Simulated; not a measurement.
Task: All-electron atom: Cm+ in [Rn] 5f6 6d1 7s2 (not the ground configuration). All-electron calculation, scalar-relativistic Kohn-Sham, r2SCAN, spin-polarised, spherical densities, finite nucleus; open shells are filled with parallel spins first (spin-orbit coupling, left out, can overturn this in heavy ions); meta-GGA in the generalised Kohn-Sham scheme; Fermi nuclear charge, rms radius 5.8153 fm. Program: a radial shooting solver on a logarithmic mesh with Libxc functionals. Some entries of the table are withheld. Estimate them.

orbital,occ.,eigenvalue (hartree),r(max) (bohr)
1s down,1,-4735.378,0.007508
1s up,1,-4735.378,0.007508
2s up,1,-902.0591,0.04517
2s down,1,-902.0583,0.04517
2p up,3,-738.1421,0.03908
2p down,3,-738.1411,0.03908
3s up,1,-231.9558,0.1282
3s down,1,-231.9155,0.1282
3p up,3,-186.7654,0.1320
3p down,3,-186.7230,0.1320
3d up,5,-149.9192,0.1083
3d down,5,-149.8866,0.1082
4s up,1,-61.36528,0.2848
4s down,1,-61.34617,0.2849
4p up,3,-46.57681,0.3062
4p down,3,-46.56474,0.3063
4d up,5,-32.48826,0.3089
4d down,5,-32.47283,0.3090
4f up,7,-17.91690,0.2667
4f down,7,-17.88332,0.2669
5s up,1,-14.44745,0.5872
5s down,1,-14.33161,0.5856
5p up,3,-9.81332,0.6535
5p down,3,-9.65330,0.6512
5d up,5,-5.09200,0.7315
5d down,5,-4.89814,0.7285
6s up,1,-2.58324,1.227
6s down,1,-2.42488,1.235
6p up,3,(1),1.460
6p down,3,(2),1.474
5f up,6,(3),0.9068
5f down,0,(4),0.9063
7s up,1,-0.42732,2.966
7s down,1,-0.38977,3.120
6d up,1,-0.38951,2.027
6d down,0,-0.31971,2.094

Result: 
(1) 6p up eigenvalue (hartree): -1.41507
(2) 6p down eigenvalue (hartree): -1.29746
(3) 5f up eigenvalue (hartree): -0.75995
(4) 5f down eigenvalue (hartree): -0.56810

The run behind this took 0.42 s (wall time) on one thread (processor not recorded).
